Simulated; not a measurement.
The table gives one normalised radial function P(r) = r R(r) of Ds100+ in [Ne] (r in bohr). All-electron calculation, scalar-relativistic Kohn-Sham, r2SCAN, spin-polarised, spherical densities, finite nucleus; meta-GGA in the generalised Kohn-Sham scheme; Fermi nuclear charge, rms radius 6.05 fm (estimated from 0.836 A^(1/3) + 0.57 fm). Program: a radial shooting solver on a logarithmic mesh with Libxc functionals.

r,P
0.000455,0.0242
0.0005049,0.0284
0.0005603,0.0333
0.0006217,0.0391
0.0006898,0.0458
0.0007715,0.0544
0.0008561,0.0637
0.0009499,0.0746
0.001054,0.0874
0.00117,0.1024
0.001298,0.1199
0.00144,0.1403
0.001598,0.1641
0.001773,0.1918
0.001983,0.2268
0.0022,0.2649
0.002442,0.3090
0.002709,0.3602
0.003006,0.4195
0.003336,0.4879
0.003701,0.5668
0.004107,0.6573
0.004557,0.7609
0.005097,0.8888
0.005656,1.0241
0.006275,1.1769
0.006963,1.3483
0.007726,1.5392
0.008573,1.7503
0.009513,1.9815
0.01056,2.2320
0.01171,2.5002
0.0131,2.8052
0.01454,3.0988
0.01613,3.3959
0.0179,3.6885
0.01986,3.9665
0.02204,4.2185
0.02445,4.4314
0.02713,4.5915
0.0301,4.6851
0.03367,4.6976
0.03736,4.6174
0.04146,4.4436
0.046,4.1770
0.05104,3.8254
0.05664,3.4034
0.06284,2.9322
0.06973,2.4375
0.07737,1.9475
0.08654,1.4557
0.09603,1.0557
0.1066,0.7249
0.1182,0.4684
0.1312,0.2829
0.1456,0.1586
0.1615,0.0818
0.1792,0.0385
0.1989,0.0163
0.2224,0.0057
0.2468,0.0019
0.2739,0.0005
0.3039,0.0001
0.3372,0.0000

Which n and l does it have? It may be an empty orbital.

Answer. n = 2, l = 1: the number of nodes gives n - l - 1 = 0, the rise at small r (about r^(l+1), flatter next to the nucleus through relativity) gives l, and the extent must fit the shell. The curve is that of 2p. 2p: eigenvalue -39407 eV, 0 radial nodes, <r> = 0.0418 bohr, 90 % of the charge inside 0.0686 bohr.

The run behind this took 0.12 s (wall time) on one thread (processor not recorded).
